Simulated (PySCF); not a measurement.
C2H8AlNO, SMILES [Al]([NH]C)([CH3])[OH]. Atoms are numbered in the order given.

```xyz
13

Al     0.1869     0.2142     0.4156
C      1.4315    -0.0994     1.8798
H      1.9197    -1.0861     1.8253
H      0.9149    -0.0333     2.8524
H      2.2245     0.6676     1.8893
N     -0.0828    -1.0011    -0.8608
C     -0.9571    -0.9498    -2.0169
H      0.4312    -1.8778    -0.8143
H     -1.7261    -1.7470    -2.0153
H     -0.4114    -1.0271    -2.9777
H     -1.4993     0.0101    -2.0395
O     -0.6568     1.7018     0.3753
H     -1.2959     1.9968    -0.2776
```
Charge 0, spin multiplicity 1.

Coordinates come from a B3LYP-D3(BJ)/def2-SVP optimisation. The structure was generated by enumeration; whether it is a known compound was not checked. Other conformers were not sampled.

All values below come from PBE/def2-TZVP (PySCF).

Atomic charges (e):

| atom | meta-Löwdin | IAO | Mulliken |
|---|---|---|---|
| Al1 | 0.95 | … | 0.50 |
| C2 | -0.66 | -0.82 | -0.58 |
| H3 | 0.13 | 0.16 | 0.13 |
| H4 | 0.14 | 0.16 | 0.14 |
| H5 | 0.14 | 0.16 | 0.14 |
| N6 | -0.57 | … | -0.37 |
| C7 | -0.23 | … | -0.26 |
| H8 | 0.22 | 0.26 | 0.20 |
| H9 | 0.10 | 0.13 | 0.12 |
| H10 | 0.10 | 0.13 | 0.12 |
| H11 | 0.11 | 0.13 | 0.09 |
| O12 | -0.76 | -0.81 | -0.52 |
| H13 | 0.34 | … | 0.29 |

Q: What belongs in the gaps? (Estimate from the structure and the level; the computed values follow.)

A: 
- Al1, IAO: 1.12
- N6, IAO: -0.69
- C7, IAO: -0.30
- H13, IAO: 0.36
